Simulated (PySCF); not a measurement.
PySCF was given this input:
```python
from pyscf import gto, scf, dft

mol = gto.Mole()
mol.atom = '''
    C    -1.03168335    1.41627940    0.43262065
    C    -0.75485625   -0.06269579    0.71937059
    C    -1.95336901   -0.93936973    0.29918919
    N     0.41021763   -0.57982438    0.17119726
    Si    1.70678196   -0.02210641   -0.73786580
    H    -2.85447683    2.05673392    1.43099969
    H    -1.14200511    1.56630404   -0.63869271
    H    -0.20281708    2.02598764    0.78282218
    H    -0.65548525   -0.18740293    1.81515368
    H    -1.73618709   -1.98371832    0.50302542
    H    -2.84593958   -0.64273490    0.84343636
    H    -2.12675227   -0.82150066   -0.76729518
    H     2.89010618   -0.51365032   -0.02257233
    H     1.57908167   -0.71597774   -2.02978355
    H     1.85605960    1.41916374   -0.99324642
'''
mol.basis = 'def2-sv(p)'
mol.spin = 1
mol.verbose = 4
mol.build()

mf = dft.UKS(mol)
mf.xc = 'pbe'
mf = mf.density_fit(auxbasis='def2-universal-jkfit')
mf.kernel()
```

Q: Predict the HOMO energy from DF-PBE/def2-SV(P) in PySCF.

A: -5.68 eV

Q: What is the computed Mulliken (on the basis functions themselves) charges in atom order (DF-PBE/def2-SV(P))?

A: C1 -0.20, C2 -0.10, C3 -0.23, N4 -0.25, Si5 0.17, H6 -0.07, H7 0.12, H8 0.13, H9 0.12, H10 0.11, H11 0.12, H12 0.10, H13 0.00, H14 0.00, H15 -0.03

Q: Predict the number of basis functions from DF-PBE/def2-SV(P).

A: 94

These values belong to the state on which the SCF converged, which isn't shown to be the lowest.
